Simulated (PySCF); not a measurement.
Compound: [NiCl(CO)3]-, C3ClNiO3 (charge -1 and singlet state).
Bonds: Ni1–Cl2, Ni1–C3, Ni1–C5, Ni1–C7, C3–O4, C5–O6, C7–O8.

Computed with PBE0-D3(BJ)/def2-SVP geometry optimisation, gas phase in PySCF.

Task: How far are the bound atoms from Ni1?

Result: 4 atoms: C3 1.771 Å, C7 1.772 Å, C5 1.774 Å, Cl2 2.312 Å. The nearest atom not counted as bound is O4, at 2.92 Å (others tie with it).

Task: List the angles at Ni1.

Result: 
| angle | degrees | distance of the outer atoms (Å) |
| --- | --- | --- |
| C3–Ni1–C5 | 115.6 | 3.00 |
| C5–Ni1–C7 | 115.4 | 3.00 |
| C3–Ni1–C7 | 114.5 | 2.98 |
| Cl2–Ni1–C3 | 104.0 | 3.23 |
| Cl2–Ni1–C7 | 102.5 | 3.20 |
| Cl2–Ni1–C5 | 102.2 | 3.20 |

Task: What is the shape at Ni1?

Result: Distorted tetrahedral: angles from 102.2° to 115.6°; τ4 = (360° − α − β)/141° = 0.92 with α and β the two widest (0 for a square, 1 for a tetrahedron).

Task: What are the other bond lengths?

Result: C3–O4, C5–O6, C7–O8 1.152 Å.

Task: Give some angles away from the centre.

Result: Ni1–C3–O4 178.4°.

Charge -1, singlet. The geometry's basis has no diffuse functions, a weakness for an anion. Stationary, but not proved a minimum.

The PBE0-D3(BJ)/def2-SVP geometry optimisation behind this (8 atoms in its input) took 2.6 min (wall time) on one thread of Arm Neoverse V2, with a peak memory of 0.51 GiB. The host was shared, so the time is rough.
